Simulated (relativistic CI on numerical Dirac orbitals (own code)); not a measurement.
**Level scheme of Og⁵¹⁺**

These numbers are calculated, not measured: Dirac-Coulomb-Breit CI, orbitals from a KLI potential per configuration, model QED (radiative potential, 1s self-energy scaled to tabulated hydrogen-like ionisation energies up to Z = 110 and extrapolated), unscaled Slater integrals (own radial code, finite nucleus).

CI space (outside the closed core [Kr] 4d10): 4f¹⁴5s²5p⁵, 4f¹⁴5s²5p⁴5d, 4f¹⁴5s5p⁶, 4f¹⁴5s²5p⁴5f, 4f¹⁴5s5p⁵5d, 4f¹⁴5s²5p⁴5g, 4f¹⁴5s5p⁵5f, 4f¹⁴5s²5p³5d5f, 4f¹⁴5s²5p⁴6s, 4f¹⁴5s5p⁵5g, 4f¹³5s²5p⁶, 4f¹⁴5s5p⁴5d², 4f¹⁴5p⁶5d, 4f¹⁴5s²5p⁴6p, 4f¹⁴5s²5p³5f6s, 4f¹⁴5p⁶5f, 4f¹⁴5s²5p⁴6d, 4f¹⁴5s5p⁴5d6s, 4f¹⁴5s²5p³5f5g, 4f¹⁴5s5p⁵6s, 4f¹³5s²5p⁵5d, 4f¹⁴5p⁶6s, 4f¹⁴5s5p⁴5d5g, 4f¹⁴5p⁵5d², 4f¹⁴5p⁴5d³, 4f¹⁴5p⁴5d²5f, 4f¹⁴5p⁴5d²5g, 4f¹⁴5s²5p³5d6s, 4f¹⁴5s²5p²5d²6s, 4f¹⁴5s²5p²5d5f6s, 4f¹⁴5s5p³5d²6s, 4f¹⁴5s²5p²5d5g6s, 4f¹⁴5s5p³5d5f6s, 4f¹⁴5s²5p³6s², 4f¹⁴5s²5p²5d6s², 4f¹⁴5s²5p²5f6s², 4f¹⁴5s5p³5d6s², 4f¹⁴5s²5p²5g6s², 4f¹⁴5s5p³5f6s². Double excitations out of closed p, d and f shells are left out; levels of such configurations are missing from the list, as are those of other unlisted configurations, and high levels can miss mixing partners. These lack a partner that the ground configuration has and come out too high: 4f¹⁴5s²5p⁴6s, 4f¹³5s²5p⁶, 4f¹⁴5s²5p⁴6p, 4f¹⁴5s²5p⁴6d, 4f¹³5s²5p⁵5d.

The lowest level is 4f¹⁴5s²5p⁵ ²P°3/2, with 100 % of that term; Hund's rules for 4f¹⁴5s²5p⁵ give ²P° with J = 3/2, in agreement.

```tsv
No.	Configuration	Term	J	E (Ry)	%	Next component (%)	Landé g
1	4f¹⁴5s²5p⁵	²P°	3/2	0.0000	100		1.328
2	4f¹⁴5s²5p⁴5d	⁴D	3/2	13.3969	33	33 ²D	1.187
3	4f¹⁴5s²5p⁴5d	⁴D	5/2	13.6552	34	26 ²F	1.163
4	4f¹⁴5s²5p⁴5d	⁴P	1/2	13.6778	51	26 ²P	1.751
5	4f¹⁴5s²5p⁴5d	²F	7/2	13.7552	37	29 ²G	1.104
6	4f¹⁴5s²5p⁴5d	²D	3/2	14.4183	67	18 ⁴F	0.826
7	4f¹⁴5s²5p⁴5d	²F	7/2	17.7914	49	41 ⁴D	1.248
8	4f¹⁴5s²5p⁴5d	⁴F	9/2	17.8657	67	33 ²G	1.255
9	4f¹⁴5s²5p⁴5d	²P	1/2	18.2221	61	22 ²S	1.142
10	4f¹⁴5s²5p⁴5d	²D	5/2	18.8084	55	21 ⁴P	1.209
11	4f¹⁴5s²5p⁴5d	²P	3/2	19.2809	44	32 ²D	1.211
12	4f¹⁴5s²5p⁴5d	²D	5/2	19.5909	63	17 ⁴D	1.195
13	4f¹⁴5s²5p⁵	²P°	1/2	27.9530	99		0.655
14	4f¹⁴5s²5p⁴5f	²F°	5/2	35.5703	42	39 ⁴F°	0.999
15	4f¹⁴5s²5p⁴5f	²D°	3/2	35.6923	38	37 ⁴D°	0.874
16	4f¹⁴5s²5p⁴5f	⁴F°	7/2	35.8192	37	27 ²G°	1.093
17	4f¹⁴5s²5p⁴5f	⁴D°	1/2	35.9032	67	33 ²P°	0.217
18	4f¹⁴5s²5p⁴5f	²G°	9/2	35.9206	37	30 ²H°	1.071
19	4f¹⁴5s²5p⁴5f	²F°	5/2	36.5643	61	16 ⁴G°	0.907
20	4f¹⁴5s²5p⁴5f	²G°	9/2	36.9089	50	39 ⁴F°	1.192
21	4f¹⁴5s²5p⁴5f	⁴G°	11/2	36.9807	67	33 ²H°	1.208
22	4f¹⁴5s²5p⁴5f	²D°	3/2	37.2937	49	31 ²P°	1.027
23	4f¹⁴5s5p⁶	²S	1/2	37.5760	93	3 4f¹⁴5s²5p⁴5d ²S	1.993
24	4f¹⁴5s²5p⁴5f	²F°	7/2	37.5769	59	18 ²G°	1.129
25	4f¹⁴5s²5p⁴5f	²D°	5/2	37.7182	48	31 ²F°	1.085
26	4f¹⁴5s²5p⁴5f	²F°	7/2	37.8976	65	14 ⁴D°	1.142
27	4f¹⁴5s²5p⁴5d	⁴D	1/2	41.0323	81	15 ²P	0.175
28	4f¹⁴5s²5p⁴5d	⁴F	3/2	41.3915	35	31 ⁴D	0.917
29	4f¹⁴5s²5p⁴5d	⁴F	5/2	41.5990	50	37 ²F	0.982
30	4f¹⁴5s²5p⁴5d	²G	7/2	41.6678	59	24 ²F	1.004
31	4f¹⁴5s²5p⁴5d	²D	5/2	42.6692	42	30 ²F	1.126
32	4f¹⁴5s²5p⁴5d	²P	1/2	42.6712	32	31 ⁴P	1.762
33	4f¹⁴5s²5p⁴5d	²P	3/2	42.7160	36	30 ²D	1.213
34	4f¹⁴5s²5p⁴6s	⁴P	5/2	44.7920	67	32 ²D	1.463
35	4f¹⁴5s²5p⁴6s	²P	3/2	45.0768	55	32 ²D	1.195
36	4f¹⁴5s²5p⁴6s	²S	1/2	45.5654	65	23 ⁴P	1.999
37	4f¹⁴5s²5p⁴5d	⁴D	7/2	45.5739	47	37 ⁴F	1.306
38	4f¹⁴5s²5p⁴5d	²P	3/2	45.8288	50	20 ⁴P	1.304
39	4f¹⁴5s²5p⁴5d	²G	9/2	45.9503	67	32 ⁴F	1.178
40	4f¹⁴5s²5p⁴5d	²F	5/2	45.9535	45	20 ²D	1.115
41	4f¹⁴5s²5p⁴5d	²D	5/2	46.1723	47	35 ⁴P	1.287
42	4f¹⁴5s²5p⁴5d	²F	7/2	46.4086	73	15 ⁴F	1.149
43	4f¹⁴5s²5p⁴5d	²D	3/2	47.6454	64	17 ²P	0.895
44	4f¹⁴5s²5p⁴5d	²P	1/2	47.9056	63	33 ²S	1.142
45	4f¹⁴5s²5p³5d5f	⁴I	9/2	48.7341	29	28 ²H	0.902
```

Energies count from the lowest computed level; ° marks odd parity.

The mean weight of the leading LS term, summed over parents, in these 45 levels is 55 %, and that of the leading jj configuration (from the same eigenvectors) 98 %, so jj coupling describes them better and the LS labels are nominal.

At this charge energies of transitions that change n are usually good to better than 1 %, and those within a shell (Δn = 0) to a few per cent.

LS names give the leading component of a level, which can be under half, so a name can repeat, a term be missing and a line seem to break the LS rules.

Time and hardware: the calculation behind this took 12 s of wall time on one thread of Arm Neoverse V1. The host was shared with other jobs.
